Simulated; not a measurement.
Excited configurations of neutral thorium: one electron is placed in a higher orbital outside [Rn] 6d1 7s2. The ground configuration is [Rn] 6d2 7s2. Method: Dirac Kohn-Sham, LDA (Slater exchange, Perdew-Wang correlation), spin-unpolarised, spherical densities, point nucleus; open shells are shared between the two j in proportion to 2j + 1; computed with a radial shooting solver on a logarithmic mesh with Libxc functionals. Excitation = E - E(ground); binding = E(ion) - E, where the ion is the core of charge +1; n* = 1/sqrt(2 binding) in atomic units, and the quantum defect is n - n*. Eigenvalue and <r> are those of j = l + 1/2.

| outer orbital | excitation (eV) | binding (eV) | n* | <r> (bohr) |
|---|---|---|---|---|
| 5f | 0.308 | 6.026 | 1.503 | 1.850 |
| 6f | 5.387 | 0.947 | 3.791 | 16.22 |
| 7p | 2.226 | 4.107 | 1.820 | 5.658 |
| 7d | 4.761 | 1.572 | 2.942 | 10.93 |
| 7f | 5.656 | 0.678 | 4.481 | 26.98 |

The Delta-SCF ionisation energy is 6.334 eV (NIST Atomic Spectra Database: 6.307 eV, measured). Self-interaction in the functional shifts the binding energies and quantum defects, so they are the method's values and not measured ones. Spin polarisation and multiplet splitting are left out, so open shells lie too high by an amount that depends on their filling. Sharing an open shell by 2j + 1 raises it above the true ground level by a part of the spin-orbit splitting, which enters the differences from NIST.

Beside tabulated values, note that spin-unpolarised runs miss the spin-polarisation part of the exchange energy of open shells.

Cost: 7 timed runs behind this took 0.26 to 0.36 s of wall time each (median 0.3 s), on one thread (processor not recorded).
